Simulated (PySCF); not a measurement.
Isomers of C7H10NOP, mass 155.050 u with the commonest isotopes. Level of theory: PBE0/pcSseg-1 in PySCF (dipole) on a GFN2-xTB geometry, gas phase. One conformer each, none proved a minimum here; rigid rotors.

**Question.** Order these by out-of-plane moment Σ m c² = (Ia + Ib − Ic)/2, smallest first.
A. `[CH2:1]=[CH:2][P@@:3]([CH3:4])(=[O:5])[n:6]1[cH:7][cH:8][cH:9][cH:10]1` with C1–C2–P3–C4 -129°, C2–P3–N6–C7 -121°
B. `[CH2:1]=[CH:2][c:3]1[o:4][c:5]([N:6]([CH3:7])[CH3:8])[cH:9][p:10]1` with C1–C2–C3–O4 -1°
C. `[CH3:1][C@@H:2]1[CH2:3][P@:4]1(=[NH:5])[c:6]1[cH:7][cH:8][cH:9][o:10]1` with C3–P4–C6–C7 159°
D. `[CH:1]#[C:2][P@:3](=[NH:4])([C:5]([CH3:6])=[O:7])[CH:8]1[CH2:9][CH2:10]1` with C2–P3–C5–C6 -161°, C2–P3–C8–C9 -156°

**Answer.** B (4.25 u·Å²), C (44.73 u·Å²), D (78.51 u·Å²), A (117.37 u·Å²).

**Question.** Order these by rotational constant C, smallest first.
A. `[CH3:1][C@@H:2]1[CH2:3][P@:4]1(=[NH:5])[c:6]1[cH:7][cH:8][cH:9][o:10]1` with C3–P4–C6–C7 159°
B. `[CH2:1]=[CH:2][P@@:3]([CH3:4])(=[O:5])[n:6]1[cH:7][cH:8][cH:9][cH:10]1` with C1–C2–P3–C4 -129°, C2–P3–N6–C7 -121°
C. `[CH2:1]=[CH:2][c:3]1[o:4][c:5]([N:6]([CH3:7])[CH3:8])[cH:9][p:10]1` with C1–C2–C3–O4 -1°
D. `[CH:1]#[C:2][P@:3](=[NH:4])([C:5]([CH3:6])=[O:7])[CH:8]1[CH2:9][CH2:10]1` with C2–P3–C5–C6 -161°, C2–P3–C8–C9 -156°

**Answer.** C (596.4 MHz), A (726.3 MHz), D (760.3 MHz), B (813.1 MHz).

**Question.** Order these by rotational constant A, largest first.
A. `[CH2:1]=[CH:2][c:3]1[o:4][c:5]([N:6]([CH3:7])[CH3:8])[cH:9][p:10]1` with C1–C2–C3–O4 -1°
B. `[CH2:1]=[CH:2][P@@:3]([CH3:4])(=[O:5])[n:6]1[cH:7][cH:8][cH:9][cH:10]1` with C1–C2–P3–C4 -129°, C2–P3–N6–C7 -121°
C. `[CH:1]#[C:2][P@:3](=[NH:4])([C:5]([CH3:6])=[O:7])[CH:8]1[CH2:9][CH2:10]1` with C2–P3–C5–C6 -161°, C2–P3–C8–C9 -156°

**Answer.** B (2033 MHz), A (1889 MHz), C (1411 MHz).

```tsv
SMILES	point group	Ia (u·Å²)	Ib (u·Å²)	Ic (u·Å²)	κ	μa (D)	μb (D)	μc (D)
C=C[P@@](C)(=O)n1cccc1	C1	248.54	607.74	621.54	-0.97	0.82	0.98	3.25
C=Cc1oc(N(C)C)cp1	C1	267.61	588.20	847.32	-0.59	3.21	1.26	0.30
C#C[P@](=N)(C(C)=O)C1CC1	C1	358.20	463.52	664.70	0.01	1.23	0.44	2.07
C[C@@H]1C[P@]1(=N)c1ccco1	C1	265.04	520.26	695.84	-0.58	0.08	2.54	0.16
```

Timing: 4 timed runs behind this (PBE0/pcSseg-1 NMR shielding; inputs of 20 atoms) needed 40 to 58 s of wall time each, on one thread of Arm Neoverse V2 (where recorded). Some hosts were shared with other jobs, which can slow a run.
